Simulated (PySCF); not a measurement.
Species: Ga(SMe2)H3, C2H9GaS.
Structure used (PBE0-D3(BJ)/def2-SVP), in Å, numbered top down from 1:
```xyz
13
C2H9GaS angstrom
Ga     0.495    0.730   -1.866
S      0.415    0.617    0.635
C      0.949   -1.085    0.900
C     -1.363    0.454    0.892
H      0.434   -1.759    0.201
H      0.762   -1.379    1.942
H      2.028   -1.113    0.701
H     -1.784   -0.281    0.191
H     -1.567    0.166    1.933
H     -1.804    1.440    0.694
H      2.059    0.629   -2.050
H     -0.234    2.118   -2.052
H     -0.359   -0.589   -2.098
```

The calculation used PBE0-D3(BJ)/def2-SVP geometry optimisation, gas phase in PySCF.

Take the most abundant isotopes and a rigid rotor. 

Problem. What are A, B and C (GHz)?

Solution. Ia = 91.02, Ib = 280.10, Ic = 325.54 u·Å²; 505379 MHz·u·Å²/I gives 5553, 1804 and 1552 MHz, that is A = 5.5525, B = 1.8043, C = 1.5524 GHz.

Problem. Classify the top.

Solution. An asymmetric top. Ray's parameter κ = (2B − A − C)/(A − C) = -0.874; −1 is the prolate and +1 the oblate limit.

Problem. Is it planar, by Δ = Ic − Ia − Ib?

Solution. Not planar: Δ = Ic − Ia − Ib = -45.58 u·Å². For a rigid frame Δ = −2 Σ m c², so Σ m c² = 22.79 u·Å² lies off the ab plane: 8.11 from hydrogen and 14.68 from heavier atoms. The atom farthest from that plane is 1.62 Å away.

Problem. Predict some low-J microwave lines.

Solution. The dipole components are |μa| = 4.43 D, |μb| = 0.00 D, |μc| = 0.85 D; the mirror of this Cs structure is the ac plane, so μb vanishes by symmetry and there are no b-type lines. The squared components, which scale the intensities, stand as 1.00 : 0.04 (a : c). Some lines, for components of 0.1 D or more:

```
type  branch         J(Ka,Kc)    MHz  lower level (cm⁻¹)
   a       Q  3(1,2) ← 3(1,3)   1511               0.776
   a       R  1(0,1) ← 0(0,0)   3357               0.000
   c       Q  2(1,2) ← 2(0,2)   3509               0.335
   a       R  2(1,1) ← 1(1,0)   6965               0.245
   c       R  1(1,0) ← 0(0,0)   7357               0.000
   a       R  3(0,3) ← 2(0,2)  10021               0.335
   c       Q  2(2,1) ← 2(1,1)  11245               0.478
   c       R  3(1,2) ← 2(0,2)  14704               0.335
   c       R  2(2,0) ← 1(1,0)  18222               0.245
   c       Q  3(3,1) ← 3(2,1)  19317               1.191
   c       R  3(2,1) ← 2(1,1)  21376               0.478
   c       R  3(3,1) ← 2(2,1)  29448               0.853
```

Problem. Estimate the classical rotational partition function at 25 K, 50 K and 500 K.

Solution. Point group Cs, symmetry number σ = 1; q = (√π/σ)·√((kT/h)³/(ABC)), k/h = 20836.6 MHz/K: 5340 at 25 K, 15100 at 50 K, 478000 at 500 K.

Whether it is a minimum is left open (no frequencies). These are rigid-rotor constants of the computed structure; measured ground-state constants (B0) also hold zero-point vibration. A rigid rotor knows nothing of internal rotation, which can split or shift real lines. Quadrupole hyperfine structure (69Ga) is left out.

Time: 2.1 min wall; peak memory 0.47 GiB. Hardware: Intel Xeon at 2.50 GHz, one thread, on a shared host. These figures are those of the optimisation.
